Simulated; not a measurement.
The numbers below are computed, except where a source is named.
Co IV, 24 electrons, occupied as [Ar] 3d6. Code: a radial shooting solver on a logarithmic mesh with Libxc functionals. Model: scalar-relativistic Kohn-Sham, SCAN, spin-unpolarised, spherical densities, finite nucleus; meta-GGA in the generalised Kohn-Sham scheme; Fermi nuclear charge, rms radius 3.7875 fm.

Normalised radial functions P(r) = r R(r), r in bohr:

| r | 2s | 3s | 3p |
|---|---|---|---|
| 0.004858 | 0.3770 | 0.1438 | 0.0054 |
| 0.006908 | 0.5023 | 0.1916 | 0.0104 |
| 0.009901 | 0.6558 | 0.2499 | 0.0202 |
| 0.01419 | 0.8219 | 0.3128 | 0.0386 |
| 0.02034 | 0.9669 | 0.3668 | 0.0722 |
| 0.02916 | 1.0251 | 0.3861 | 0.1306 |
| 0.04179 | 0.8953 | 0.3303 | 0.2245 |
| 0.0599 | 0.4663 | 0.1559 | 0.3587 |
| 0.08517 | -0.2853 | -0.1421 | 0.5117 |
| 0.1221 | -1.2389 | -0.4957 | 0.6231 |
| 0.175 | -1.9650 | -0.6784 | 0.5624 |
| 0.2508 | -1.9996 | -0.4160 | 0.1996 |
| 0.3595 | -1.3301 | 0.3217 | -0.4379 |
| 0.5152 | -0.5348 | 1.0789 | -1.0371 |
| 0.7385 | -0.1135 | 1.2490 | -1.1886 |
| 1.05 | -0.0110 | 0.8171 | -0.8507 |
| 1.505 | -0.0003 | 0.2985 | -0.3746 |
| 2.157 | 0.0000 | 0.0535 | -0.0908 |
| 3.092 | 0.0000 | 0.0037 | -0.0098 |

2s: eigenvalue -948.58 eV, 1 radial node at r = 0.0757 bohr, <r> = 0.255 bohr, 90 % of the charge inside 0.395 bohr. 3s: eigenvalue -144.51 eV, 2 radial nodes at r = 0.0731, 0.313 bohr, <r> = 0.768 bohr, 90 % of the charge inside 1.15 bohr. 3p: eigenvalue -105.95 eV, 1 radial node at r = 0.284 bohr, <r> = 0.805 bohr, 90 % of the charge inside 1.23 bohr.

Time and hardware: the calculation behind this took 0.1 s on one thread of Arm Neoverse N1. The host was shared with other jobs.
